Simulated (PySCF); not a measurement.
Computed properties of C2H9FSi2, SMILES [Si@H](C[SiH3])(C)F

C₂H₉FSi₂, SMILES F[Si@H](C)C[SiH3]. Coordinates come from a TPSSh-D3(BJ)/def2-SVP optimisation. The structure was generated by enumeration; whether it is a known compound was not checked. Other conformers were not sampled. All values are computed for the isolated molecule unless a solvent is named; none is compared with measurement here.

**Structure.** All 36 harmonic modes at TPSSh-D3(BJ)/def2-SVP (PySCF) are real, so it is a minimum. With heavy atoms numbered as in [CH3:1][Si@@H:2]([F:3])[CH2:4][SiH3:5], the shortest bond between them is Si2–F3 at 1.642 Å and the longest C4–Si5 at 1.893 Å.

**Vibrations.** The strongest infrared lines (harmonic, unscaled, degenerate partners summed) lie at 893 cm⁻¹ (274 km/mol, H 74 %, Si 13 %, C 11 %), 955 cm⁻¹ (230 km/mol, H 82 %, Si 13 %), 2265 cm⁻¹ (170 km/mol, H 97 %). The softest mode is at 38 cm⁻¹ and the zero-point energy is 63.2 kcal/mol.

**Electronic structure.** ωB97X/def2-TZVP (PySCF) places the frontier levels at -10.98 and 2.49 eV, a gap of 13.47 eV, and gives a dipole moment of 2.40 D and a mean polarisability of 74.9 bohr³. PBE/def2-TZVP (PySCF) at the same geometry gives -7.33 and -0.27 eV, so its gap is 6.41 eV narrower. An orbital gap is neither the optical nor the fundamental gap.

**Excitations.** TDA-PBE0/def2-SVPD (PySCF) has S1 at 7.87 eV (158 nm, f = 0.014, weak); the most intense of the 10 singlets computed lies at 7.95 eV (f = 0.16). T1 (TDA) is at 7.49 eV, 0.38 eV under S1. TDA-PBE/def2-SVPD (PySCF) puts S1 at 7.10 eV. No vertical singlet excitation falls in the visible range (under 3.1 eV).

**NMR.** GIAO shifts at KT2/pcSseg-1 (PySCF) (non-relativistic, atoms alike by connectivity averaged): ¹³C from -2.1 to 4.0 ppm against TMS; ¹H from 0.3 to 5.5 ppm against TMS; ²⁹Si from -74.0 to 30.7 ppm against TMS; ¹⁹F at -230.3 ppm against CFCl3.

**Solvation.** SMD-PBE0/6-31G* (PySCF) gives 1.2 kcal/mol in water, -2.6 kcal/mol in 1-octanol, -2.2 kcal/mol in benzene (1 M in both phases, gas-phase geometry).
